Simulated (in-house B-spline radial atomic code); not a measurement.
The outermost shell (largest non-relativistic mean radius) with and without relativity; Dirac values are averaged over j. Computed with an all-electron radial atomic-structure program (B-spline basis): non-relativistic Hartree-Fock and Dirac-Hartree-Fock, averages of the configuration (point nuclei without relativity, finite nuclei with it).

```csv
ion,configuration,outermost shell,radius non-relativistic (bohr),radius Dirac (bohr),radius change (%),level non-relativistic (eV),level Dirac (eV),spin-orbit splitting (eV)
Si+,[Ne] 3s2 3p1,3p,2.4701,2.4702,0.0039453,-15.942,-15.931,0.037774
Mn+,[Ar] 3d5 4s1,4s,2.9746,2.9465,-0.94776,-14.332,-14.482,-
Br+,[Ar] 3d10 4s2 4p4,?,?,?,?,?,?,?
Nb+,[Kr] 4d4,?,?,?,?,?,?,?
Cs+,[Kr] 4d10 5s2 5p6,5p,2.1016,2.0779,-1.1251,-23.368,-23.48,1.8384
Ce+,[Xe] 4f1 5d2,?,?,?,?,?,?,?
Nd+,[Xe] 4f4 6s1,6s,4.4474,4.2524,-4.3836,-9.578,-10.023,-
Pt+,[Xe] 4f14 5d9,5d,1.5914,1.6224,1.9511,-20.405,-19.522,1.5028
U+,[Rn] 5f3 7s2,7s,4.3474,3.8741,-10.886,-10.069,-11.374,-
Db+,[Rn] 5f14 6d2 7s2,7s,3.6822,3.0106,-18.24,-12.017,-15.317,-
```

(1) Fill in the row of Br+.

(2) Fill in the row of Nb+.

(3) Fill in the row of Ce+.

Answers

(1) outermost shell: 4p; radius non-relativistic (bohr): 1.9785; radius Dirac (bohr): 1.9704; radius change (%): -0.41072; level non-relativistic (eV): -22.447; level Dirac (eV): -22.458; spin-orbit splitting (eV): 0.59877.

(2) outermost shell: 4d; radius non-relativistic (bohr): 2.0079; radius Dirac (bohr): 2.0354; radius change (%): 1.3711; level non-relativistic (eV): -13.749; level Dirac (eV): -13.502; spin-orbit splitting (eV): 0.14774.

(3) outermost shell: 5d; radius non-relativistic (bohr): 2.7888; radius Dirac (bohr): 2.8734; radius change (%): 3.0326; level non-relativistic (eV): -10.688; level Dirac (eV): -10.27; spin-orbit splitting (eV): 0.13596.

Run times: 20 timed runs behind this took 0.04 to 2.4 s of wall time each (median 0.5 s), on one thread (processor not recorded).
